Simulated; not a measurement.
All-electron atom: the seaborgium ion Sg2+ in [Rn] 5f13 6d3 7s1 7p1 (not the ground configuration). Method: scalar-relativistic Kohn-Sham, r2SCAN, spin-polarised, spherical densities, finite nucleus; open shells are filled with parallel spins first (spin-orbit coupling, left out, can overturn this in heavy ions); meta-GGA in the generalised Kohn-Sham scheme; Fermi nuclear charge, rms radius 5.97 fm (estimated from 0.836 A^(1/3) + 0.57 fm); computed with a radial shooting solver on a logarithmic mesh with Libxc functionals.

X-ray form factor f0, the Fourier transform of the density (f0(0) = 104):

sin(theta)/lambda (1/angstrom)  f0 (electrons)
0.05                                   102.785
0.1                                     99.567
0.15                                    95.230
0.2                                     90.484
0.25                                    85.694
0.3                                     81.016
0.4                                     72.317
0.5                                     64.787
0.6                                     58.476
0.8                                     48.793
1                                       41.801
1.25                                    35.368
1.5                                     30.376
2                                       22.537

Timing: the calculation behind this took 0.44 s of wall time on one thread (processor not recorded).
